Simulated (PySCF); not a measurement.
**TDDFT excited states: C5H8OS**

Species: C5H8OS.
InChI=1S/C5H8OS/c1-6-5-3-2-4-7-5/h2,4-5H,3H2,1H3/t5-/m1/s1

Theory: TDDFT PBE0/def2-SVPD, vertical, gas phase, core orbitals frozen in the response in PySCF 2.14.0, density-fitted response routines. Geometry: GFN2-xTB, one conformer, isolated molecule. Torsions of this conformer, `[CH3:1][O:2][C@H:3]1[CH2:4][CH:5]=[CH:6][S:7]1`: C1–O2–C3–C4 173°.

```json
{"state": "S1", "E (eV)": "4.96", "λ (nm)": "250.1", "f": "0.0009", "main configurations (H = HOMO, L = LUMO)": "H→L+1 (91%)"}
{"state": "S2", "E (eV)": "5.52", "λ (nm)": "224.7", "f": "0.127", "main configurations (H = HOMO, L = LUMO)": "H→L (92%)"}
{"state": "S3", "E (eV)": "5.70", "λ (nm)": "217.7", "f": "0.021", "main configurations (H = HOMO, L = LUMO)": "H→L+2 (92%)"}
{"state": "S4", "E (eV)": "6.17", "λ (nm)": "201.0", "f": "0.0027", "main configurations (H = HOMO, L = LUMO)": "H→L+3 (90%)"}
{"state": "S5", "E (eV)": "6.42", "λ (nm)": "193.1", "f": "0.018", "main configurations (H = HOMO, L = LUMO)": "H→L+5 (58%), H→L+4 (36%)"}
{"state": "S6", "E (eV)": "6.61", "λ (nm)": "187.6", "f": "0.0024", "main configurations (H = HOMO, L = LUMO)": "H→L+4 (55%), H→L+5 (33%)"}
```

Triplets, Tamm–Dancoff:

| state | E (eV) | λ (nm) | main configurations (H = HOMO, L = LUMO) |
| --- | --- | --- | --- |
| T1 | 3.74 | 331.3 | H→L (90%) |
| T2 | 4.57 | 271.3 | H→L+1 (86%) |

The lowest singlet comes at 250 nm (478 kJ/mol) in the ultraviolet; it is very weak; its leading configuration is HOMO→LUMO+1 (91%). The strongest level in the table is S2 at 5.52 eV (225 nm, f = 0.127). Löwdin shares by element: HOMO sulfur 46%, carbon 38% or more (atoms not listed hold the other 16%); LUMO carbon 69% or more, sulfur 11% (atoms not listed hold the other 20%). Of the 6 states listed, 3 reach f = 0.01 and none stays under 0.0005. Orbital energies (eV): HOMO-3 -9.20, HOMO-2 -8.89, HOMO-1 -7.69, HOMO -6.03, LUMO 0.29, LUMO+1 0.43, LUMO+2 0.78. The listed states span 1.65 eV, and the widest gap between neighbours is 0.56 eV (S1 to S2). No computed singlet lies in the visible range (380 to 750 nm); the lowest, at 250 nm, stands 1.69 eV above its violet end (3.26 eV). Singlets were solved by full linear response, triplets in the Tamm–Dancoff approximation.

Time: 35 s (with the writing of density and orbital grids); peak memory 0.87 GiB. Hardware: Arm Neoverse V2, one thread, shared host with 32 logical CPUs at a one-minute load of 20.
